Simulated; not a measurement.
Isolated molecules relaxed with PBE0-D4/def2-TZVP; ΔE leaves out vibrations. CCSD(T)/CBS is the MP2 limit (def2-TZVPP, def2-QZVPP) plus CCSD(T) − MP2 in def2-TZVPP, frozen cores. This one scheme is used for every species. Functionals use def2-TZVPP. For Ga outer-core shells are correlated without core-valence functions, which leaves a few kJ/mol of doubt a bond. Scalar relativity is left out up to krypton. Each species was taken in one conformer, which may not be the lowest. Close contacts that the SMILES don't draw, and that count in the energies: Ga···S 2.53 Å in `S[PH][GaH2]`.

`S[PH][GaH2]` + CH₃SH → `C[S][GaH2]` + `PS`  (cleavage of the Ga–P bond)

```
         level  ΔE (kcal/mol)
       BLYP-D4           -9.8
     r2SCAN-D4           -8.4
       PBE0-D4           -8.1
    r2SCAN0-D4           -8.7
  CAM-B3LYP-D4          -10.7
           PBE           -7.9
 HF/def2-TZVPP          -15.2
MP2/def2-TZVPP           -8.5
```

**Question.** What does CCSD(T)/CBS give? (Estimate.)

**Answer.** The program gave: -8.6 kcal/mol. The listed levels differ from it by -1.2, 0.2, 0.5, -0.1, -2.1, 0.7, -6.6, 0.1 kcal/mol.

Largest T1 diagnostic among the species: 0.014.

Leaving LDA and LC-ωPBE aside and taking each functional with its dispersion term where it has one, the values, not all of them listed here, spread over 3.6 kcal/mol, from BHLYP-D4 to PBE-D4. LDA lies +2.2 kcal/mol from PBE without D4. From BLYP to BHLYP (50 % exact exchange), in def2-TZVPP and without D4, ΔE moves by −1.1 kcal/mol. In def2-TZVPP, CCSD(T) changes the Hartree–Fock value by +6.7 kcal/mol (the triples alone add +1.0 kcal/mol) and MP2 changes it by +6.7 kcal/mol.

CCSD(T)/CBS has its own doubt, a few kJ/mol and more with outer-core shells, so smaller differences from it don't rank the levels.

Wall times of runs on species here (5 to 8 atoms): BLYP-D4/def2-TZVPP single point (4 runs), 0.3 to 5 s each on 2 to 4 threads; CCSD(T)/def2-QZVPP single point (3 runs), 14 to 47 s each on 2 to 4 threads, plus one NVIDIA H100 GPU for one of the runs. They ran on various AMD EPYC, Arm Neoverse and Intel Xeon processors (where recorded). Some hosts and some GPUs were shared, so the times are rough. The program was a development build.
